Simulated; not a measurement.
Consider the formal exchange of groups at a P–Si bond: `C[SiH](O)P` + `[SiH3][SeH]` → `P[SiH2][SeH]` + `C[SiH2]O`.

Isolated molecules relaxed with PBE0-D4/def2-TZVP; ΔE leaves out vibrations. CCSD(T)/CBS is the MP2 limit (def2-TZVPP, def2-QZVPP) plus CCSD(T) − MP2 in def2-TZVPP, frozen cores. This one scheme is used for every species. DFT in def2-TZVPP. For Se outer-core shells are correlated without core-valence functions, which leaves a few kJ/mol of doubt a bond. Scalar relativity is left out up to krypton. Each species was taken in one conformer, which may not be the lowest.

Question: Is it downhill or uphill in electronic energy at CCSD(T)/CBS, and by how much? (An estimate is asked.)

Answer: the program gave: Nearly level: ΔE = -0.7 kJ/mol.

Question: What do these levels give: PBE-D4, r2SCAN-D4, ωB97X-V, B2PLYP, PBE, PBE0, HF/def2-TZVPP, SCS-MP2/def2-TZVPP, CCSD(T)/def2-TZVPP, HF/def2-QZVPP, HF/CBS(def2), MP2/CBS(def2)? (Best estimate.)

Answer: Computed: PBE-D4 0.8, r2SCAN-D4 1.0, ωB97X-V 1.0, B2PLYP -0.4, PBE 0.6, PBE0 0.0, HF/def2-TZVPP -1.2, SCS-MP2/def2-TZVPP -1.1, CCSD(T)/def2-TZVPP 0.1, HF/def2-QZVPP -1.3, HF/CBS(def2) -1.3, MP2/CBS(def2) -1.9 kJ/mol.

Largest T1 diagnostic among the species: 0.012.

Wall times of runs on species here (6 to 11 atoms): PBE0-D4/def2-TZVPP single point (4 runs), 1.4 to 4.5 s each on 2 to 4 threads; PBE0-D4/def2-TZVP vibrational analysis (3 runs), 33 s to 2.6 min each on 2 threads. The processor was Arm Neoverse V1 (where recorded). Some hosts were shared, and the program was a development build.
